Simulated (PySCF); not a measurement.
# Core binding energy against partial charge

C₇H₆S.
Bonds: C1–C2, C2–C3 (triple), C3–C4, C4–C5 (aromatic), C5–C6 (aromatic), C6–C7 (aromatic), C7–S8 (aromatic), C4–S8 (aromatic). Hydrogens: H9, H10, H11 on C1; H12 on C5; H13 on C6; H14 on C7.

Binding energies: delta-SCF UKS SCAN, pcX-2 on the ionised atom, pcseg-1 elsewhere, spin-free X2C (PySCF). Charges: PBE0/pcSseg-1 ground-state density, for the ionised atom.

```csv
atom,environment,C 1s (eV),Mulliken (e),IAO (e),Hirshfeld (e),ESP (e)
C2,alkyne carbon,289.87,-0.251,-0.031,-0.040,+0.265
C5,aromatic CH carbon,290.05,-0.004,-0.170,-0.066,-0.179
C3,alkyne carbon,290.09,+0.360,-0.079,-0.084,-0.432
C6,aromatic CH carbon,290.24,-0.056,-0.181,-0.073,-0.232
C7,aromatic CH next to a ring sulfur,290.39,-0.280,-0.320,-0.083,-0.286
C4,substituted aromatic carbon,291.15,-0.639,-0.162,-0.029,+0.205
C1,propargylic carbon,291.51,-0.227,-0.427,-0.093,-0.558
```

Question: Give the correlation coefficient and slope of binding energy on charge for each scheme.

Answer: Hirshfeld: r = -0.11, slope -2.8 eV per e; ESP: r = -0.25, slope -0.5 eV per e; Mulliken: r = -0.54, slope -1.1 eV per e; IAO: r = -0.72, slope -3.3 eV per e. On 7 points no scheme stands out.

Question: The point-charge model writes a binding energy as kq + V + constant, with V the potential of the other atoms' charges at the site. What does it give with the Hirshfeld charges?

Answer: V = Σ 14.40 eV Å × q/r over all other atoms: -0.62 eV at C2, +0.03 eV at C5, -0.20 eV at C3, +0.14 eV at C6, +0.73 eV at C7, -0.65 eV at C4, +1.60 eV at C1. Fitting binding energy − V to q gives k = 24.4 eV per e and leaves an rms residual of 0.37 eV, against 0.57 eV for the fit on q alone. The model has no term for differences in relaxation between sites.

Spin contamination (⟨S²⟩ against 0.75 for a pure doublet) is marked for C 1s of C2 (0.86) and C 1s of C3 (0.87), which makes these values less certain. Isolated species at its PBE0-D3(BJ)/def2-SVP geometry, gas phase.

Time and hardware: of two timed runs behind this (inputs of 14 atoms), the shorter took 29 s of wall time and the longer 3 min, on one thread (processor not recorded). For example: PBE0/pcSseg-1 NMR shielding, 29 s.
